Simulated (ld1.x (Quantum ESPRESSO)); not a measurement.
# fermium (Fm): PAW pseudisation with PBE, fully relativistic reference atom.

| Property | Result |
| --- | --- |
| Element | fermium |
| Generator | ld1.x (Quantum ESPRESSO) 7.5 |
| Type | PAW |
| Functional | PBE |
| Relativity | fully relativistic |
| Frozen core | [Xe] 4f14 5d10 5f11 |
| Valence charge | 11 |
| Reference configuration | 6s2 6p6 6d1 7s1.5 7p0 (charge +0.5) |
| Partial waves | 6s (bound): rcut 1.60, rcutus 1.95 bohr; 7s (bound): rcut 1.60, rcutus 1.95 bohr; 6p (bound): rcut 2.30, rcutus 2.45 bohr; 7p (bound, empty): rcut 2.30, rcutus 2.45 bohr; 6d (bound): rcut 2.30, rcutus 3.15 bohr; 6d channel at 3.75 Ry: rcut 2.30, rcutus 3.15 bohr |
| Local potential | all-electron potential smoothed inside 2.20 bohr (lloc = -2) |
| Core correction | Bessel-smoothed model core, default radius (core density twice the valence density) |
| Augmentation charge | PSQ, inside the norm-conserving radii |

Open shells are filled in proportion to 2j + 1 (rel_dist='average').

(1) Does the generator finish with these settings?

Answers

(1) No. ld1.x (Quantum ESPRESSO) 7.5 stopped with "new_paw_hamiltonian: negative rho": the spherical valence density built from the smooth waves and the augmentation charge turned negative at some radius.

Run time: the calculation behind this lasted 0.24 s of wall time on one thread (processor not recorded).
